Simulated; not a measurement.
Someone meant to run HF/def2-SVP run with an electronic-structure code on F6W, charge +1, doublet, at a GFN2-xTB geometry (such geometries of metal compounds can be far from the true shape) (the multiplicity is a formal guess) (core potentials on W).

Input for the program:
Input:
```yaml
crystal:
  periodic: [false, false, false]
  atoms:
    - {symbol: W, position_ang: [0.00000000, 0.00000000, -0.00000000]}
    - {symbol: F, position_ang: [1.11726975, -0.45833355, -1.40254574]}
    - {symbol: F, position_ang: [-1.11726975, 0.45833355, 1.40254574]}
    - {symbol: F, position_ang: [-1.17487790, 0.78798681, -1.19341301]}
    - {symbol: F, position_ang: [-0.89267357, -1.61074611, -0.18473423]}
    - {symbol: F, position_ang: [0.89267357, 1.61074611, 0.18473423]}
    - {symbol: F, position_ang: [1.17487790, -0.78798681, 1.19341301]}
basis:
  gaussian:
    orbitals: def2-SVP
hamiltonian:
  xc: hf
total_charge: 1
magnetization: {spin_polarized: true, initial_magnetization: 1}
kpoints:
  mp_grid: {grid: [1, 1, 1]}
```

What the program printed (banner, timings and long lists left out):

```
Error: invalid value for `basis.gaussian`: such a run doesn't read kpoints; remove what it names
```

### Question
What went wrong, and how is it mended?

### Answer
A plane-wave key was typed in a Gaussian-basis run. The program stops before any SCF cycle: `Error: invalid value for 'basis.gaussian': such a run doesn't read kpoints; remove what it names`. Mend: drop it.
```diff
 magnetization: {spin_polarized: true, initial_magnetization: 1}
-kpoints:
-  mp_grid: {grid: [1, 1, 1]}
```
The mended run converges to -662.15535 Eh.
